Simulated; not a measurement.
A set of 12 reactions (group exchange), with CCSD(T)/CBS values in kJ/mol:

```
                                                                         reaction      ΔE
            `C[CH2][In]([NH2])[SH]` + `CC(O)F` → `[NH2][In]([F])[SH]` + `CCC(C)O`   -89.5
`C[O][GeH]([CH3])[SeH]` + `C[SiH](F)Cl` → `C[Si](F)(Cl)[SeH]` + `C[O][GeH2][CH3]`     5.8
                                 `[SiH3]OC[TeH]` + CH₃SH → `SC[TeH]` + `CO[SiH3]`     4.3
                `[BH2][GaH][CH3]` + `[CH3][GeH3]` → `[BH2][GaH][GeH2][CH3]` + CH₄   -55.3
               `N[SiH2][AlH2]` + `C/C=N\C[TeH]` → `N[SiH2][AlH][TeH]` + `C/C=N/C`  -170.5
                                    `COC(O)[SeH]` + `NBF` → `NB(F)[SeH]` + `COCO`   -98.3
                                  `BCN(B)C` + `C=CN(C)C` → `BN(C)C=C` + `BN(C)CC`  -184.5
                                 `[SiH3][SiH2]Br` + `BN` → `NB[SiH2][SiH3]` + HBr   103.3
                             `CO[SiH](Cl)[GeH3]` + CH₄ → `CO[SiH](C)[GeH3]` + HCl   101.7
                `O/C=C(\Cl)[SiH2]O` + `FB(S)Cl` → `O[SiH2]B(F)Cl` + `O/C=C(/S)Cl`   154.6
                           `[SH][SbH2]` + `SC[SiH2]SS` → `SC[SiH2][SbH2]` + `SSS`    85.1
      `C#[C][AlH][CH2]C` + `[NH2][AlH][SiH3]` → `C[CH2][AlH][AlH][SiH3]` + `C#CN`   226.9
```

Computed with an electronic-structure code on PBE0-D4/def2-TZVP structures; ΔE is electronic, products minus reactants. CCSD(T)/CBS adds triple-zeta CCSD(T) − MP2 to the extrapolated MP2 energy (def2 sets, frozen cores). This one scheme is used for every species. Double bonds are as drawn, so ΔE can hold a change between cis and trans. DFT in def2-TZVPP. B3LYP here is the variant with VWN-RPA as its local correlation; programs differ in this. def2 core potentials past Kr. For Br, Ga, Ge, In, Sb, Se, Te outer-core shells are correlated without core-valence functions, which leaves a few kJ/mol of doubt a bond. Scalar relativity is left out up to krypton. One conformer a species, not always the lowest.

(1) Give the mean, mean absolute and largest difference (level minus CCSD(T)/CBS, kJ/mol) for: PBE-D4, B3LYP-D4, ωB97X-V, ωB97M-V, B2PLYP, PBE, PBE0, HF/def2-TZVPP, SCS-MP2/def2-TZVPP, CCSD/def2-TZVPP, CCSD(T)/def2-TZVPP, MP2/def2-QZVPP, HF/CBS(def2), MP2/CBS(def2). (Best estimate.)

The largest T1 diagnostic in the set is 0.015, for `[NH2][In]([F])[SH]` (customary mark 0.02).

CCSD(T)/CBS is a level of theory with its own doubt, and the functionals carry their triple-zeta basis error, so these figures describe this set and don't rank the functionals.

Answers

(1) Computed: 
| level | mean | mean absolute | largest |
| --- | --- | --- | --- |
| PBE-D4 | -6.2 | 10.8 | -41.1 |
| B3LYP-D4 | -0.4 | 4.9 | -13.0 |
| ωB97X-V | -0.1 | 3.5 | -15.1 |
| ωB97M-V | 1.6 | 1.9 | 6.4 |
| B2PLYP | 0.7 | 2.1 | -4.8 |
| PBE | -6.5 | 10.8 | -41.5 |
| PBE0 | -5.0 | 8.2 | -37.0 |
| HF/def2-TZVPP | 3.7 | 9.8 | -19.7 |
| SCS-MP2/def2-TZVPP | 3.2 | 3.7 | 9.6 |
| CCSD/def2-TZVPP | 0.5 | 3.1 | 5.9 |
| CCSD(T)/def2-TZVPP | 0.3 | 2.6 | -6.5 |
| MP2/def2-QZVPP | 2.9 | 3.6 | 13.7 |
| HF/CBS(def2) | 3.9 | 9.4 | 19.5 |
| MP2/CBS(def2) | 2.7 | 3.9 | 14.5 |

Wall-clock times of runs on species here (2 to 15 atoms): PBE-D4/def2-TZVPP single point (47 runs), 0.25 to 17 s each on 2 to 8 threads, plus one NVIDIA H100 GPU for 2 of the runs; B3LYP-D4/def2-TZVPP single point (47 runs), 0.25 to 28 s each on 2 to 8 threads, plus one NVIDIA H100 GPU for 2 of the runs; wB97X-V/def2-TZVPP single point (47 runs), 0.6 to 38 s each on 2 to 8 threads, plus one NVIDIA H100 GPU for 2 of the runs; CCSD(T)/def2-QZVPP single point (10 runs), 0.95 s to 2.9 min each on 2 to 4 threads, plus one NVIDIA H100 GPU for 3 of the runs; PBE0-D4/def2-TZVP relaxation (47 runs), 0.65 s to 3.1 min each on 2 to 8 threads, plus one NVIDIA H100 GPU for 4 of the runs; PBE0-D4/def2-TZVP vibrational analysis (32 runs), 1.5 s to 17 min each on 2 to 8 threads, plus one NVIDIA H100 GPU for one of the runs. They ran on various AMD EPYC, Arm Neoverse and Intel Xeon processors (where recorded). Some hosts and some GPUs were shared with other jobs. The program was a development build.
